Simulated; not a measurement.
C2H6N2Si2, SMILES C1=NC=N[SiH2][SiH2]1.

The structure is a stationary point at r2SCAN-D4/def2-SVP. The structure was generated by enumeration, and PubChem lists no compound with its InChIKey, so it may never have been made.

Two levels are set side by side: PBE/def2-SVPD and PBE0/def2-SVPD. Energy differences of separate SCF runs at the same geometry; the states with an electron removed or added have multiplicity 2 and 2. Differences are taken from unrounded values.

```json
[
 {"quantity": "vertical ionisation energy (eV)", "PBE0": "8.51"},
 {"quantity": "vertical electron affinity (eV)", "PBE0": "0.68"},
 {"quantity": "vertical singlet–triplet gap (eV)", "PBE0": "2.31"}
]
```

What does PBE give, and how far is it from PBE0? (Estimate from the structure and the level; the computed values follow.)


| quantity | PBE | PBE minus PBE0 |
|---|---|---|
| vertical ionisation energy (eV) | 8.24 | -0.27 |
| vertical electron affinity (eV) | 0.73 | 0.06 |
| vertical singlet–triplet gap (eV) | 2.04 | -0.27 |
